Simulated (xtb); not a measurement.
Someone meant to run GFN2-xTB (xtb) on magnesium atom (Mg), singlet (GFN-xTB shapes and energies of metal compounds can be far from the true ones).

The xtb input:
```
$ xtb mol.xyz --gfn 2 --chrg 1 --uhf 0 --json

# file mol.xyz
1

Mg     0.00000000     0.00000000     0.00000000
```

What the program printed (banner, timings and long lists left out):

```
   ID    Z sym.   atoms
    1   12 Mg     1

           -------------------------------------------------
          |                Calculation Setup                |
           -------------------------------------------------

           -------------------------------------------------
          |                 G F N 2 - x T B                 |
           -------------------------------------------------

          ...................................................
          :                      SETUP                      :
          :.................................................:
          :  # basis functions                  10          :
          :  # atomic orbitals                   9          :
          :  # shells                            3          :
          :  # electrons                         1          :
          :  max. iterations                   250          :
          :  Hamiltonian                  GFN2-xTB          :
          :  restarted?                      false          :
          :  GBSA solvation                  false          :
          :  PC potential                    false          :
          :  electronic temp.          300.0000000     K    :
          :  accuracy                    1.0000000          :
          :  -> integral cutoff          0.2500000E+02      :
          :  -> integral neglect         0.1000000E-07      :
          :  -> SCF convergence          0.1000000E-05 Eh   :
          :  -> wf. convergence          0.1000000E-03 e    :
          :  Broyden damping             0.4000000          :
          :  net charge                          1          :
          :  unpaired electrons                  0          :
          ...................................................

 iter      E             dE          RMSdq      gap      omega  full diag
   1      0.0177291  0.177291E-01  0.222E-15    5.47       5.5  T
   2      0.0177291  0.000000E+00  0.222E-15    5.47       5.5  T
   3      0.0177291  0.000000E+00  0.222E-15    5.47       5.5  T

   *** convergence criteria satisfied after 3 iterations ***

         :::::::::::::::::::::::::::::::::::::::::::::::::::::
         ::                     SUMMARY                     ::
         :::::::::::::::::::::::::::::::::::::::::::::::::::::
         :: total energy               0.017729134770 Eh    ::
         :: gradient norm              0.000000000000 Eh/a0 ::
         :: HOMO-LUMO gap              5.466461663962 eV    ::
[...]

         #    Occupation            Energy/Eh            Energy/eV
      -------------------------------------------------------------
         1        1.0000           -0.8127257             -22.1154 (HOMO)
         2                         -0.6118370             -16.6489 (LUMO)
         3                         -0.6118370             -16.6489
         4                         -0.6118370             -16.6489
         5                         -0.3897892             -10.6067
         6                         -0.3897892             -10.6067
         7                         -0.3897892             -10.6067
         8                         -0.3897892             -10.6067
         9                         -0.3897892             -10.6067
      -------------------------------------------------------------
                  HL-Gap            0.2008888 Eh            5.4665 eV
             Fermi-level                  NaN Eh               NaN eV

     #   Z          covCN         q      C6AA      α(0)
     1  12 Mg       0.000     1.000   570.268    68.107

 Mol. C6AA /au·bohr⁶  :        570.267523
 Mol. C8AA /au·bohr⁸  :      51057.069049
 Mol. α(0) /au        :         68.106512

Wiberg/Mayer (AO) data.
largest (>0.10) Wiberg bond orders for each atom

 ---------------------------------------------------------------------------
     #   Z sym  total        # sym  WBO       # sym  WBO       # sym  WBO
 ---------------------------------------------------------------------------
     1  12 Mg   0.000
 ---------------------------------------------------------------------------

molecular dipole:
                 x           y           z       tot (Debye)
 q only:        0.000       0.000       0.000
   full:        0.000       0.000       0.000       0.000
molecular quadrupole (traceless):
                xx          xy          yy          xz          yz          zz
 q only:        0.000       0.000       0.000       0.000       0.000       0.000
  q+dip:        0.000       0.000       0.000       0.000       0.000       0.000
   full:        0.000       0.000       0.000       0.000       0.000       0.000

           -------------------------------------------------
          | TOTAL ENERGY                0.017729134770 Eh   |
          | GRADIENT NORM               0.000000000000 Eh/α |
          | HOMO-LUMO GAP               5.466461663962 eV   |
           -------------------------------------------------

normal termination of xtb
```

Task: Find the mistake and give the fix.

Result: The charge was typed as 1. The run ends without an error, but with the wrong result: 0.01773 Eh against -0.46597 Eh for the correct input (303.5 kcal/mol). Signs: gap 5.47 eV in place of 4.88 eV. Mend: --chrg 0.
```diff
-$ xtb mol.xyz --gfn 2 --chrg 1 --uhf 0 --json
+$ xtb mol.xyz --gfn 2 --chrg 0 --uhf 0 --json
```
